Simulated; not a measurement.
All-electron atom: Hs3+ in [Rn] 5f14 6d4 7s1. Calculated with a radial shooting solver on a logarithmic mesh with Libxc functionals: scalar-relativistic Kohn-Sham, LDA (Slater exchange, Perdew-Wang correlation), spin-unpolarised, spherical densities, finite nucleus; Fermi nuclear charge, rms radius 5.97 fm (estimated from 0.836 A^(1/3) + 0.57 fm).

Radial electron density D(r) = 4 pi r^2 rho(r):

```
   r/bohr * D(r) (the largest magnitude, 220, reaches the edge; | marks zero)
0.0007383 |         *
 0.001001 |             *
 0.001356 |                 *
 0.001853 |                       *
 0.002511 |                             *
 0.003403 |                                   *
 0.004649 |                                        *
   0.0063 |                                         *
 0.008607 |                                      *
  0.01166 |                                   *
  0.01581 |                                    *
   0.0216 |                                            *
  0.02927 |                                                      *
  0.03999 |                                                    *
  0.05419 |                                            *
  0.07345 |                                                *
   0.1003 |                                                      *
    0.136 |                                         *
   0.1843 |                                      *
   0.2518 |                                        *
   0.3412 |                      *
   0.4662 |                *
   0.6318 |              *
   0.8562 |        *
     1.17 |    *
    1.585 | *
    2.149 |*
    2.935 *
    3.978 *
    5.435 *
```

D(r) has 5 maxima, at r = 0.00586, 0.0330, 0.0956, 0.225, 0.521 bohr, and minima at 0.0132, 0.0587, 0.163, 0.437 bohr, inside which lie 1.79, 10.59, 30.28, 62.92 electrons.

Run time: the calculation behind this took 0.15 s of wall time on one thread (processor not recorded).
